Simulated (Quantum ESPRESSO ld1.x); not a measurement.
All-electron atom: neutral radium in [Rn] 7s2. All-electron calculation, scalar-relativistic Kohn-Sham, LDA (Slater exchange, Perdew-Zunger correlation), spin-polarised, spherical densities, point nucleus. Program: ld1.x of Quantum ESPRESSO 7.5.

Radial electron density D(r) = 4 pi r^2 rho(r):

```
   r/bohr * D(r) (the largest magnitude, 171, reaches the edge; | marks zero)
 0.002446 |                *
  0.00287 |                   *
 0.003368 |                       *
 0.003953 |                           *
 0.004676 |                              *
 0.005487 |                                  *
 0.006439 |                                    *
 0.007557 |                                      *
 0.008939 |                                       *
  0.01049 |                                       *
  0.01231 |                                      *
  0.01445 |                                    *
  0.01695 |                                   *
  0.02005 |                                   *
  0.02353 |                                     *
  0.02762 |                                         *
  0.03241 |                                               *
  0.03803 |                                                    *
  0.04499 |                                                      *
   0.0528 |                                                    *
  0.06196 |                                               *
  0.07271 |                                           *
  0.08532 |                                           *
   0.1009 |                                               *
   0.1184 |                                                   *
    0.139 |                                                  *
   0.1631 |                                          *
   0.1914 |                                  *
   0.2264 |                              *
   0.2657 |                                 *
   0.3118 |                                    *
   0.3659 |                                 *
   0.4294 |                        *
    0.508 |                *
   0.5961 |           *
   0.6995 |          *
   0.8209 |         *
   0.9634 |      *
     1.14 |    *
    1.337 |  *
    1.569 |  *
    1.842 | *
    2.179 |*
    2.557 |*
        3 |*
    3.521 *
    4.132 *
    4.887 *
    5.735 *
    6.731 *
    7.898 *
    9.269 *
    10.96 *
    12.87 *
```

D(r) has 4 maxima, at r = 0.00930, 0.0450, 0.125, 0.314 bohr, and minima at 0.0185, 0.0800, 0.225 bohr, inside which lie 1.85, 10.93, 30.16 electrons.

Timing: the run behind this needed 1 s (wall time) on one thread (processor not recorded).
